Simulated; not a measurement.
One change: `B1C=CC1` becomes `ClC1=CCB1`.

PBE0-D4/def2-TZVP geometries, multiplicity 1.

```csv
property,`B1C=CC1`
HOMO–LUMO gap (PBE0/def2-TZVPP) / eV,7.33
HOMO energy (PBE0/def2-TZVPP) / eV,-7.73
LUMO energy (PBE/def2-TZVPP) / eV,-1.46
HOMO energy (B3LYP/def2-TZVPP) / eV,-7.51
size of the dipole moment (PBE/def2-TZVPP) / D,1.24
LUMO energy (ωB97M-V/def2-TZVPP) / eV,1.68
```

(1) What does the change do to each property? (Best estimate.)

## Answers

(1) The program gave:
| property | `ClC1=CCB1` | shift |
| --- | --- | --- |
| HOMO–LUMO gap (PBE0/def2-TZVPP) / eV | 6.91 | -0.42 |
| HOMO energy (PBE0/def2-TZVPP) / eV | -7.62 | 0.11 |
| LUMO energy (PBE/def2-TZVPP) / eV | -1.72 | -0.26 |
| HOMO energy (B3LYP/def2-TZVPP) / eV | -7.38 | 0.13 |
| size of the dipole moment (PBE/def2-TZVPP) / D | 1.43 | 0.19 |
| LUMO energy (ωB97M-V/def2-TZVPP) / eV | 1.37 | -0.31 |

With PBE0 the HOMO rises by 0.11 eV and the LUMO falls by 0.31 eV, so the gap narrows by about 0.42 eV. PBE moves the HOMO by 0.09 eV and ωB97M-V by 0.20 eV. Dipoles are sizes alone; their direction can turn.

B3LYP here is the variant with VWN-RPA as its local correlation; programs differ in this.

Positive LUMOs are unbound, so they and the gaps depend on the basis.

Wall-clock times of runs on species here (9 atoms): PBE0-D4/def2-TZVPP single point (2 runs), 2.7 to 4.7 s each; B97M-V/def2-TZVPP single point (2 runs), 9 to 15 s each; PBE0-D4/def2-TZVP relaxation (2 runs), 23 to 40 s each; PBE0-D4/def2-TZVP vibrational analysis (2 runs), 1.8 to 3.2 min each. They ran on 2 threads of Arm Neoverse V1. The hosts were shared, so the times are rough. The program was a development build.
